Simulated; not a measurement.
Reactions of C2H7FO2Si, SMILES `CO[SiH](F)OC`.

Computed with an electronic-structure code on PBE0-D4/def2-TZVP structures; ΔE is electronic, products minus reactants. CBS: MP2 limit from def2 TZ/QZ plus the TZ coupled-cluster correction, frozen cores. This one scheme is used for every species. DFT in def2-TZVPP. B3LYP here is the variant with VWN-RPA as its local correlation; programs differ in this. def2 core potentials past Kr. For Ga, Sb, Te outer-core shells are correlated without core-valence functions, which leaves a few kJ/mol of doubt a bond. Scalar relativity is left out up to krypton. One conformer a species, not always the lowest.

```
                                                                       reaction  B3LYP-D4 (kJ/mol)  PBE-D4 (kJ/mol)  MP2/CBS(def2) (kJ/mol)  CCSD(T)/CBS(def2) (kJ/mol)
                          `CO[SiH](F)OC` + `B[Te]C` → `CB[Te]C` + `CO[SiH](O)F`                -95             -101                    -111                        -103
                    `CO[SiH](F)OC` + `CSS[SiH3]` → `CCSS[SiH3]` + `CO[SiH](O)F`                -54              -60                     -71                         -64
              `CO[SiH](F)OC` + `B[CH2][GaH2]` → `B[SiH](F)OC` + `CO[CH2][GaH2]`                285              275                     305                         292
                          `CO[SiH](F)OC` + `CB(C)S` → `CSB(C)C` + `CO[SiH](O)F`                -41              -48                     -56                         -48
                               `CO[SiH](F)OC` + CH₃NH₂ → `CN[SiH](F)OC` + CH₃OH                 47               41                      45                          46
`CO[SiH](F)OC` + `[F][Sb]([F])[SiH3]` → `CO[SiH](F)[SiH3]` + `C[O][Sb]([F])[F]`                 76               65                      72                          73
                    `CO[SiH](F)OC` + `NC[SiH2]F` → `CO[SiH](N)F` + `COC[SiH2]F`                 55               50                      60                          59
                          `CO[SiH](F)OC` + `C#CCC` → `C#CC(C)C` + `CO[SiH](O)F`                -50              -55                     -69                         -62
            `CO[SiH](F)OC` + `C#C[SiH](C)Cl` → `C#C[SiH](F)OC` + `CO[SiH](C)Cl`                  7                6                       8                           8
```

Largest T1 diagnostic: 0.015, for `[F][Sb]([F])[SiH3]`.

Wall times of runs on species here (6 to 14 atoms): PBE-D4/def2-TZVPP single point (25 runs), 1.1 to 12 s each on 2 to 4 threads, plus one NVIDIA H100 GPU for 2 of the runs; B3LYP-D4/def2-TZVPP single point (25 runs), 1.5 to 19 s each on 2 to 4 threads, plus one NVIDIA H100 GPU for 2 of the runs; PBE0-D4/def2-TZVP relaxation (25 runs), 4.4 to 96 s each on 2 to 4 threads, plus one NVIDIA H100 GPU for 2 of the runs; PBE0-D4/def2-TZVP vibrational analysis (22 runs), 25 s to 9.5 min each on 2 to 4 threads, plus one NVIDIA H100 GPU for one of the runs. They ran on various AMD EPYC, Arm Neoverse and Intel Xeon processors (where recorded). Some hosts and some GPUs were shared with other jobs. The program was a development build.
